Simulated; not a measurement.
```yaml
crystal:
  periodic: [false, false, false]
  atoms:
    - {symbol: C, position_ang: [0.512271, 1.745252, -0.074478]}
    - {symbol: Sn, position_ang: [-0.834802, 0.073265, 0.049172]}
    - {symbol: Al, position_ang: [0.420289, -2.266876, 0.033411]}
    - {symbol: F, position_ang: [-0.526816, -3.621435, 0.089560]}
    - {symbol: H, position_ang: [1.089481, 1.694774, -0.997611]}
    - {symbol: H, position_ang: [-0.057756, 2.674170, -0.062327]}
    - {symbol: H, position_ang: [1.198005, 1.738183, 0.772645]}
    - {symbol: H, position_ang: [-1.766151, 0.252806, 1.477666]}
    - {symbol: H, position_ang: [-1.934363, 0.184071, -1.261651]}
    - {symbol: H, position_ang: [1.982843, -2.525511, -0.023288]}
basis:
  gaussian: {orbitals: def2-TZVP, nuclear_model: gaussian}
hamiltonian: {xc: {name: HF}}
correlation: {active_space: {window: {electrons: 3, orbitals: 2}}}
```

```sh
$ dft run in.yaml --threads 4 --pin off --events-out ev --progress --plain --max-ram 10444MiB
```

Problem. How does the program answer? (An estimate is asked.)

Solution. Computed: The run stopped with an error.
```
Functional definition: HF
1413 factors; integrals over basis functions are off by at most 1.1e-3 eV
mean field evaluation 1: about -16219.6378 eV, gradient 4.0e1 eV
mean field evaluation 2: about -16219.7638 eV, gradient 4.0e1 eV
mean field evaluation 4: about -16223.3801 eV, gradient 3.2e0 eV
mean field evaluation 8: about -16223.4402 eV, gradient 2.4e-1 eV
mean field -16223.44044398 eV, -596.2004396735 hartree, gradient 3.4e-6 eV, S^2 0.000000; 0 other end points of the search recorded, 0 dependent functions left out
reference -16223.44044398 eV, -596.2004396735 hartree; 28, 28 occupied and 157, 157 virtual orbitals, 1413 factors
Error: 3 electrons in 2 orbitals form no window around the highest filled level of the reference
```

The run that failed lasted 1.2 s of wall time on 4 threads of Intel Xeon Platinum 8488C. The host was shared, so the time is rough. The program was a development build.
